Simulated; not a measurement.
Mc, 115 electrons, occupied as [Rn] 5f14 6d9 7s2 7p4 (a chosen configuration; the ground configuration is not known). Method: Dirac Kohn-Sham, PBE, spin-unpolarised, spherical densities, finite nucleus; open shells fill j = l - 1/2 first; Fermi nuclear charge, rms radius 6.1 fm (estimated from 0.836 A^(1/3) + 0.57 fm); computed with a radial shooting solver on a logarithmic mesh with Libxc functionals.

Normalised radial functions P(r) = r R(r) (large component), r in bohr:

```
   r/bohr * 5f7/2, o 7s1/2, + 7p1/2 (the largest magnitude, 1.35, reaches the edge; | marks zero, & curves that meet)
  0.00136                             & o
 0.001873                             *+o
   0.0026                             *+o
 0.003581                             *+o
 0.004971                             *&
 0.006845                             *o+
 0.009502                             & +
  0.01309                            o* +
  0.01802                           o * +
  0.02502                           o *+
  0.03445                            o+*
  0.04782                           + |o*
  0.06586                          +  |  o *
  0.09143                            +| o      *
   0.1259                           o | +           *
   0.1748                         o   |  +            *
   0.2407                             &        *
   0.3341                     *  +    |     o
   0.4601      *                    + |o
   0.6388  *                  o       |     +
   0.8797          *             o    |     +
    1.221                     *   +   |       o
    1.682                +          * |                o
    2.334               +             *             o
    3.215                    +        *      o
    4.463                         +   * o
    6.146                            +&
    8.532                             &
    11.75                             &
```

5f7/2: eigenvalue -109.51 eV, 1 radial node at r = 0.291 bohr, <r> = 0.665 bohr, 90 % of the charge inside 0.995 bohr. 7s1/2: eigenvalue -19.249 eV, 6 radial nodes at r = 0.00946, 0.0423, 0.111, 0.239, 0.482, 1.01 bohr, <r> = 2.03 bohr, 90 % of the charge inside 2.93 bohr. 7p1/2: eigenvalue -9.331 eV, 5 radial nodes at r = 0.0334, 0.103, 0.236, 0.492, 1.08 bohr, <r> = 2.43 bohr, 90 % of the charge inside 3.60 bohr.

Timing: the run behind this took 0.23 s of wall time on one thread of Intel Xeon Platinum 8488C. The host was shared with other jobs, which can slow a run.
